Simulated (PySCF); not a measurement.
In2(mu-NH2)2(Cl)4 (Cl₄H₄In₂N₂), SMILES [NH2][In]([Cl])[Cl].[NH2][In]([Cl])[Cl] (of the two monomers; the molecule is their bridged dimer), neutral, multiplicity 1.

Geometry optimised at B3LYP-D3(BJ)/def2-SVP. The isomer is the one that the SMILES or the coordinates give; other isomers of the formula were not compared. The def2 effective core potentials stand for the cores of In; spin–orbit coupling is left out. The values are those of a single conformer.

All values below come from PySCF with B3LYP-D3(BJ)/def2-SVP.

Frequencies are harmonic and unscaled.

```
mode  ν (cm⁻¹)  IR (km/mol)  moving atoms (share of kinetic energy)
----  --------  -----------  --------------------------------------
1           23          3.5                                 Cl 89 %
2           40          0.0                                Cl 100 %
3           48          0.0                        Cl 57 %, In 42 %
4           69          0.0                                 Cl 97 %
5           81          0.0                        In 58 %, Cl 39 %
6           83         20.2                        Cl 65 %, In 29 %
7           84         22.8                        Cl 76 %, In 22 %
8          120          0.0                 N 60 %, H 29 %, Cl 12 %
9          142          0.7                  N 51 %, H 35 %, In 8 %
10         160          0.0                        In 76 %, Cl 20 %
11         341         48.2                        Cl 89 %, In 10 %
12         351          0.0                        Cl 83 %, In 15 %
13         381          0.0                        Cl 69 %, In 31 %
14         383         87.2                        Cl 69 %, In 30 %
15         388          0.0                          N 74 %, H 19 %
16         425        102.6                 N 70 %, H 18 %, In 12 %
17         438         46.4                 N 75 %, In 14 %, H 11 %
18         496          0.0                          N 84 %, H 11 %
19         531          0.0                          H 77 %, N 23 %
20         601        118.3                          H 70 %, N 27 %
21         791          0.0                                 H 100 %
22         819          0.0                                  H 99 %
23         828          0.0                          H 79 %, N 21 %
24         843        211.5                          H 81 %, N 19 %
25        1532         65.5                           H 92 %, N 8 %
26        1542          0.0                                  H 93 %
27        3483         63.1                                  H 96 %
28        3484          0.0                                  H 96 %
29        3566          0.0                           H 92 %, N 8 %
30        3566         70.0                           H 92 %, N 8 %
```
